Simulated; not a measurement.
Gas-phase reaction (SMILES): C[Si](C)(Cl)Cl → [CH2][Si](C)(Cl)Cl + H atom; the C-H bond at the site shown breaks (other sites are not compared here).

Structures are relaxed separately at B3LYP-D3(BJ)/def2-TZVP, one conformer each, not searched for the lowest. Correlated levels leave the core frozen unless marked. UHF or UKS for open shells. No spin-orbit coupling. No relativistic terms. CBS marks a two-point X^-3 extrapolation of the correlation energy; Hartree-Fock from the larger set. The bracket is a focal-point correction in the basis named. Thermal terms are rigid-rotor harmonic-oscillator values from B3LYP-D3(BJ) frequencies at 298.15 K and 1 atm. 1 Eh = 627.5095 kcal/mol. Atoms have translation alone.

```csv
species,"E, RI-MP2/CBS(cc-pV(T+d)Z,cc-pV(Q+d)Z)+[CCSD(T)-MP2]/cc-pV(T+d)Z (Eh)","E, PBE/def2-TZVPD (Eh)",H - E (Eh)
C[Si](C)(Cl)Cl,-1288.48667,-1289.28218,0.08624
[CH2][Si](C)(Cl)Cl,-1287.81160,-1288.61396,0.07279
H atom,-0.49995,-0.49962,0.00236
```

Q: Work out ΔE and ΔH at 298.15 K at the first level, then ΔH at the second.

A: 
1. ΔE = [(-1287.81160) + (-0.49995)] - [(-1288.48667)] = 0.17512 Eh = 109.9 kcal/mol at RI-MP2/CBS(cc-pV(T+d)Z,cc-pV(Q+d)Z)+[CCSD(T)-MP2]/cc-pV(T+d)Z.
2. The terms H - E add up to -0.01109 Eh, so ΔH = (0.17512 + (-0.01109))×627.5095 = 102.9 kcal/mol.
3. At PBE/def2-TZVPD the same steps give ΔE = 105.8 and ΔH = 98.8 kcal/mol, a shift of -4.1 from the first level.
4. These values are not checked against measurement here, since the tables used lack a sound gas-phase enthalpy of formation for at least one species.
